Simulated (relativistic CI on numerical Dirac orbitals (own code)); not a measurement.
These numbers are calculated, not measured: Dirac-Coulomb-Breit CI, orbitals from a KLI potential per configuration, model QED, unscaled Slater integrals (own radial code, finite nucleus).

The strongest absorption lines from the ground level of an ion, among the configurations computed and to levels below about 51.1 eV (vacuum wavelength in nm, gf): 24.749 (0.37), 24.945 (0.51), 25.225 (0.053), 25.654 (0.033), 26.972 (0.044), 31.124 (0.066), 36.994 (0.05), 43.653 (0.68).

(1) Which ion is it?
A. Cn¹⁰⁺
B. Cn⁸⁺
C. Cn⁶⁺
D. Ds⁶⁺

## Answers

(1) B. Cn⁸⁺ has 104 electrons and the ground level 6p6 6d4 3P_0; the strongest line goes to 6p6 6d3 7p 3D°_1. The pattern of lines fixes the number of electrons, and along that sequence the line energies rise steadily with the charge (about as its square where n changes within one kind of shell, about linearly where n is kept but much faster in heavy ions where fine structure, which grows about as Z⁴, sets the gap, and irregularly where shells cross), which fixes Z. Configurations outside the model, such as inner-shell arrays, can give stronger lines. At this charge configurations can still be misplaced by up to about 7 % of their energy. Terms inside the open d or f shell come out 10 to 20 % too wide with unscaled integrals. Levels and lines within the n = 5 or 6 shells can be off by up to 10 % or somewhat more, and those that change n by about 2 %, since core polarisation is missing.

LS names give the leading component of a level, which can be under half, so a name can repeat, a term be missing and a line seem to break the LS rules.

The run behind this needed 3.6 s of wall time on one thread of Arm Neoverse V2. The host was shared, so the time is rough.
